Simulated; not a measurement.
Ideal-gas functions of `S[SiH](Cl)CCl` at 500 K and 1 bar, from a frequency run at PBE0-D4/def2-TZVP.

Molar mass 147.1 g/mol, point group C1 (symmetry number 1), electronic degeneracy 1, moments of inertia 191.947, 436.994, 598.635 u Å². Harmonic wavenumbers (cm⁻¹, unscaled): 77, 107, 148, 166, 228, 231, 489, 571, 674, 684, 725, 783, 801, 855, 1113, 1188, 1423, 2258, 2692, 3092, 3162.

Use S(trans) = R[1.5 ln M + 2.5 ln T − 1.1517]; rotational temperatures θ = 24.2544 K / I; S(rot) = R[ln(√π/σ · √(T³/θAθBθC)) + 1.5]; for each mode x = 1.438777 ν̃/T, S = R[x/(eˣ − 1) − ln(1 − e⁻ˣ)] and H = RT x/(eˣ − 1); 1 cm⁻¹ = 0.0119627 kJ/mol; R = 8.31446 J/(mol·K).

Q: By hand: the entropy, in J/(mol·K).

A: Translation 181.8. Rotation: θ = 0.1264, 0.0555, 0.0405 K, giving 128.7. Vibration, mode by mode: 20.86, 18.14, 15.47, 14.54, 11.97, 11.86, 6.13, 5.06, 4.00, 3.91, 3.56, 3.12, 3.00, 2.65, 1.47, 1.24, 0.72, 0.09, 0.03, 0.01, 0.01, in all 127.8. Electronic 0.0. Sum 438.3 J/(mol·K).

Q: By hand: H − E and G − E in kJ/mol, counted from the electronic energy.

A: Zero-point energy ½ × 21467 × 0.0119627 = 128.4; thermal vibration 31.7; translation, rotation and pV give 4 RT = 16.6. H − E = 176.7 kJ/mol, and G − E = 176.7 − 500 × 438.3/1000 = -42.4 kJ/mol.

Vibration gives 29 % of the entropy, 54.5 J/(mol·K) of it from the modes under 150 cm⁻¹: soft modes count most, and the harmonic formula is weakest for them. The sum counts one conformer and one mirror image; others add a mixing term.

Wall times of runs on this molecule (9 atoms): PBE0-D4/def2-TZVP relaxation, 34 s; PBE0-D4/def2-TZVP vibrational analysis, 2.5 min. They ran on 4 threads of Arm Neoverse V1 (where recorded). Some hosts were shared, so the times are rough. The program was a development build.
